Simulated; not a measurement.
```yaml
crystal:
  periodic: [false, false, false]
  atoms:
    - {symbol: Zn, position_ang: [-1.458313, 1.493100, 0.164022]}
    - {symbol: Zn, position_ang: [-1.169949, -1.256898, -0.431056]}
    - {symbol: Zn, position_ang: [1.430593, 1.041468, 0.081917]}
    - {symbol: Zn, position_ang: [-0.343374, 0.651684, -2.107083]}
    - {symbol: Zn, position_ang: [1.457367, -1.575968, 0.611690]}
    - {symbol: Zn, position_ang: [-0.213757, -0.105210, 2.079818]}
    - {symbol: O, position_ang: [-0.349189, -1.896817, 1.107138]}
    - {symbol: O, position_ang: [-1.465347, 1.209973, 1.961285]}
    - {symbol: O, position_ang: [-2.024075, 0.206598, -1.233804]}
    - {symbol: O, position_ang: [1.744050, -0.750942, -1.123027]}
    - {symbol: O, position_ang: [0.479812, -1.088886, -1.855018]}
    - {symbol: O, position_ang: [0.198898, 2.021051, -0.905039]}
    - {symbol: O, position_ang: [1.713284, 0.050856, 1.649168]}
basis:
  gaussian: {orbitals: def2-TZVP, initial_orbitals: start.molden}
hamiltonian: {xc: pbe0, dispersion: d4}
scf: {omitted_lower_state_checks: [starts]}
output: {orbitals: {seedname: orbitals}}
```

The file start.molden holds the orbitals of an earlier run on this structure, at another level or in another basis.

```sh
$ dft run in.yaml --threads 6 --pin off --events-out ev --progress --plain --max-ram 7833MiB
```

**Question.** Does this run fit into the memory that it is given?

**Answer.** No. It has 505 basis functions, and the program plans for 9 GiB where 8 GiB are given.

Run time: a run of the PBE0-D4/def2-TZVP single point behind this (13 atoms in its input) lasted 13 s of wall time on 6 threads of Arm Neoverse V1. The host was shared, so the time is rough. The program was a development build.
